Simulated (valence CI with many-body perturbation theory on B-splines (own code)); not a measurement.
**E1 line list for Lr LXXXIX**

Calculated by relativistic CI+MBPT: five valence electrons over a frozen Dirac-Fock core [Ne], radial functions for each j: 9 s, 9 p, 8 d, 6 f, 3 g, 1 h, with the one-electron correlation potential Σ1 (screened to all orders), the two-electron term Σ2, the three-electron term Σ3, Breit, model QED; selected single and double excitations, second order for the rest (own B-spline code, finite nucleus).

The last digits are not significant, and no measured levels were compared; by estimate large intervals hold to a few tenths of a per cent, small ones and those within an open d or f shell to about a per cent. Among the levels kept, up to 620 cm⁻¹ of a level comes from second order outside the variational space, and about a tenth of that is noise between levels of different J, which matters for small intervals.

Lines 1 to 50 of 224 in falling wavelength, among levels below 225.80 Ry, chosen from the strongest by gf and those to the six lowest levels. Wavelengths and rates use the calculated energies. Electric multipoles are in the length gauge, E1 and E2 with the static RPA response of the core. Weak lines are less certain than strong ones. Lines between different terms over intervals too small for the method are left out, as are lines whose strength nearly cancels. The highest levels of a list are the least certain.

Levels are named by their leading jj configuration (3d3/2^4 stands for four electrons in 3d with j = 3/2), which in mixed levels can hold well under half, so a name can repeat and another be missing. Letters in brackets count levels of one name in rising energy.

```csv
λ vac (nm),Upper,Lower,A (s⁻¹),S (a.u.) with core polarisation,S without
5.974,(3s 3p1/2^2 3p3/2 3d3/2) J=5/2 [a],(3s^2 3p1/2 3p3/2 3d3/2) J=3/2 [c],3.48e+09,2.20e-03,2.23e-03
5.436,(3s 3p1/2^2 3d3/2^2) J=5/2,(3s^2 3p1/2 3d3/2^2) J=3/2,1.35e+10,6.40e-03,6.48e-03
5.015,(3s 3p1/2^2 3p3/2 3d3/2) J=3/2 [b],(3s^2 3p1/2 3p3/2 3d3/2) J=3/2 [c],7.63e+09,1.90e-03,1.92e-03
4.841,(3s 3p1/2^2 3p3/2 3d3/2) J=7/2,(3s^2 3p1/2 3p3/2 3d3/2) J=5/2 [b],2.15e+10,9.64e-03,9.76e-03
4.565,(3s 3p1/2^2 3d3/2^2) J=1/2,(3s^2 3p1/2 3d3/2^2) J=1/2,4.89e+10,4.59e-03,4.65e-03
4.508,(3s 3p1/2^2 3p3/2 3d3/2) J=1/2 [b],(3s^2 3p1/2 3p3/2 3d3/2) J=1/2 [c],1.99e+10,1.80e-03,1.82e-03
4.324,(3s 3p1/2^2 3p3/2 3d5/2) J=9/2,(3s^2 3p1/2 3p3/2 3d5/2) J=9/2,2.96e+10,1.18e-02,1.20e-02
4.322,(3s 3p1/2^2 3p3/2 3d5/2) J=7/2 [a],(3s^2 3p1/2 3p3/2 3d5/2) J=7/2 [b],1.88e+10,5.99e-03,6.07e-03
4.282,(3s 3p1/2^2 3p3/2^2) J=5/2,(3s^2 3p1/2 3p3/2^2) J=5/2,2.47e+10,5.73e-03,5.80e-03
4.250,(3s 3p1/2^2 3p3/2 3d3/2) J=5/2 [b],(3s^2 3p1/2 3p3/2 3d3/2) J=3/2 [c],9.14e+09,2.08e-03,2.10e-03
4.228,(3s 3p1/2^2 3p3/2 3d5/2) J=7/2 [a],(3s^2 3p1/2 3p3/2 3d5/2) J=5/2 [b],2.97e+10,8.87e-03,8.98e-03
4.202,(3s^2 3p1/2 3p3/2 3d3/2) J=3/2 [a],(3s^2 3p1/2 3p3/2^2) J=1/2,4.67e+08,6.83e-05,6.90e-05
4.168,(3s 3p1/2^2 3d3/2^2) J=5/2,(3s 3p1/2^2 3p3/2 3d3/2) J=5/2 [b],2.78e+10,5.97e-03,6.03e-03
4.155,(3s 3p1/2^2 3p3/2 3d3/2) J=3/2 [a],(3s^2 3p1/2 3p3/2 3d3/2) J=3/2 [b],1.05e+10,1.48e-03,1.50e-03
4.121,(3s 3p1/2^2 3p3/2 3d3/2) J=3/2 [a],(3s^2 3p1/2 3p3/2 3d3/2) J=1/2 [b],1.39e+10,1.91e-03,1.94e-03
4.082,(3s 3p1/2^2 3p3/2 3d3/2) J=1/2 [a],(3s^2 3p1/2 3p3/2 3d3/2) J=3/2 [b],3.54e+10,2.38e-03,2.41e-03
4.074,(3s 3p1/2^2 3p3/2 3d5/2) J=9/2,(3s^2 3p1/2 3p3/2 3d5/2) J=7/2 [a],6.44e+10,2.15e-02,2.17e-02
4.063,(3s 3p1/2^2 3p3/2^2) J=5/2,(3s^2 3p1/2 3p3/2^2) J=3/2,4.54e+10,9.01e-03,9.12e-03
4.057,(3s 3p1/2^2 3p3/2 3d5/2) J=7/2 [b],(3s^2 3p1/2 3p3/2 3d5/2) J=7/2 [b],6.67e+09,1.76e-03,1.78e-03
4.055,(3s 3p1/2^2 3p3/2 3d5/2) J=5/2,(3s^2 3p1/2 3p3/2 3d5/2) J=5/2 [a],4.25e+10,8.40e-03,8.50e-03
4.034,(3s 3p1/2^2 3p3/2 3d3/2) J=5/2 [a],(3s^2 3p1/2 3p3/2 3d3/2) J=5/2 [a],4.17e+10,8.10e-03,8.19e-03
4.033,(3s^2 3p1/2 3p3/2 3d3/2) J=1/2 [a],(3s^2 3p1/2 3p3/2^2) J=1/2,3.96e+10,2.57e-03,2.60e-03
4.023,(3s 3p1/2^2 3p3/2 3d3/2) J=7/2,(3s^2 3p1/2 3p3/2 3d3/2) J=7/2,4.34e+10,1.12e-02,1.13e-02
4.002,(3s 3p1/2^2 3p3/2 3d3/2) J=3/2 [a],(3s^2 3p1/2 3p3/2 3d3/2) J=5/2 [a],3.44e+10,4.36e-03,4.41e-03
3.986,(3s 3p1/2^2 3p3/2 3d5/2) J=5/2,(3s^2 3p1/2 3p3/2 3d5/2) J=3/2 [a],6.05e+10,1.13e-02,1.15e-02
3.974,(3s 3p1/2^2 3p3/2 3d5/2) J=7/2 [b],(3s^2 3p1/2 3p3/2 3d5/2) J=5/2 [b],2.00e+10,4.96e-03,5.01e-03
3.961,(3s 3p1/2^2 3p3/2 3d5/2) J=3/2 [b],(3s^2 3p1/2 3p3/2 3d5/2) J=1/2,5.03e+10,6.17e-03,6.24e-03
3.957,(3s 3p1/2^2 3p3/2 3d5/2) J=1/2,(3s^2 3p1/2 3p3/2 3d5/2) J=3/2 [b],6.50e+10,3.98e-03,4.03e-03
3.945,(3s 3p1/2^2 3p3/2 3d3/2) J=1/2 [a],(3s^2 3p1/2 3p3/2 3d3/2) J=1/2 [a],5.36e+10,3.25e-03,3.29e-03
3.930,(3s^2 3p1/2 3p3/2 3d3/2) J=1/2 [b],(3s^2 3p1/2 3p3/2^2) J=1/2,6.05e+10,3.62e-03,3.67e-03
3.917,(3s 3p1/2^2 3p3/2 3d5/2) J=3/2 [b],(3s^2 3p1/2 3p3/2 3d5/2) J=3/2 [b],6.66e+10,7.90e-03,7.99e-03
3.900,(3s^2 3p1/2 3p3/2 3d3/2) J=3/2 [b],(3s^2 3p1/2 3p3/2^2) J=1/2,7.41e+09,8.68e-04,8.76e-04
3.888,(3s 3p1/2^2 3p3/2 3d3/2) J=5/2 [a],(3s^2 3p1/2 3p3/2 3d3/2) J=3/2 [a],3.84e+10,6.68e-03,6.76e-03
3.880,(3s^2 3p1/2 3d3/2 3d5/2) J=5/2 [a],(3s^2 3p1/2 3p3/2 3d5/2) J=7/2 [b],2.00e+10,3.47e-03,3.51e-03
3.879,(3s^2 3p1/2 3p3/2 3d3/2) J=3/2 [a],(3s^2 3p1/2 3p3/2^2) J=5/2,3.59e+10,4.14e-03,4.19e-03
3.859,(3s 3p1/2^2 3p3/2 3d3/2) J=3/2 [a],(3s^2 3p1/2 3p3/2 3d3/2) J=3/2 [a],2.97e+10,3.38e-03,3.41e-03
3.853,(3s^2 3p1/2 3d3/2 3d5/2) J=7/2 [a],(3s^2 3p1/2 3p3/2 3d5/2) J=7/2 [b],1.93e+10,4.35e-03,4.40e-03
3.842,(3s 3p1/2^2 3p3/2 3d3/2) J=5/2 [b],(3s^2 3p1/2 3p3/2 3d3/2) J=5/2 [b],3.76e+10,6.32e-03,6.39e-03
3.838,(3s 3p1/2^2 3p3/2 3d5/2) J=3/2 [a],(3s^2 3p1/2 3p3/2 3d5/2) J=5/2 [a],7.74e+10,8.64e-03,8.74e-03
3.835,(3s 3p1/2^2 3d3/2^2) J=3/2,(3s^2 3p1/2 3d3/2^2) J=5/2,1.11e+11,1.24e-02,1.25e-02
3.815,(3s 3p1/2^2 3p3/2 3d3/2) J=7/2,(3s^2 3p1/2 3p3/2 3d3/2) J=5/2 [a],1.32e+10,2.90e-03,2.93e-03
3.814,(3s 3p1/2^2 3p3/2 3d5/2) J=7/2 [a],(3s^2 3p1/2 3p3/2 3d5/2) J=9/2,2.14e+10,4.69e-03,4.74e-03
3.804,(3s^2 3p1/2 3d3/2 3d5/2) J=5/2 [a],(3s^2 3p1/2 3p3/2 3d5/2) J=5/2 [b],2.87e+10,4.67e-03,4.72e-03
3.778,(3s^2 3p1/2 3d3/2 3d5/2) J=7/2 [a],(3s^2 3p1/2 3p3/2 3d5/2) J=5/2 [b],1.33e+10,2.84e-03,2.87e-03
3.776,(3s 3p1/2^2 3p3/2 3d5/2) J=3/2 [a],(3s^2 3p1/2 3p3/2 3d5/2) J=3/2 [a],2.18e+10,2.32e-03,2.35e-03
3.772,(3s^2 3p1/2 3d3/2 3d5/2) J=1/2,(3s^2 3p1/2 3p3/2 3d5/2) J=3/2 [b],2.96e+10,1.57e-03,1.59e-03
3.744,(3s^2 3p1/2 3p3/2 3d3/2) J=5/2 [a],(3s^2 3p1/2 3p3/2^2) J=5/2,2.26e+10,3.51e-03,3.55e-03
3.726,(3s^2 3p1/2 3d3/2^2) J=5/2,(3s^2 3p1/2 3p3/2 3d3/2) J=7/2,8.39e+10,1.28e-02,1.30e-02
3.720,(3s^2 3p1/2 3d3/2 3d5/2) J=5/2 [b],(3s^2 3p1/2 3p3/2 3d5/2) J=7/2 [b],8.31e+10,1.27e-02,1.28e-02
3.698,(3s^2 3p1/2 3p3/2 3d3/2) J=3/2 [a],(3s^2 3p1/2 3p3/2^2) J=3/2,4.00e+10,4.00e-03,4.04e-03
```

Time and hardware: the calculation behind this needed 2.4 min of wall time on one thread of Intel Xeon 6975P-C (Granite Rapids). The host was shared with other jobs.
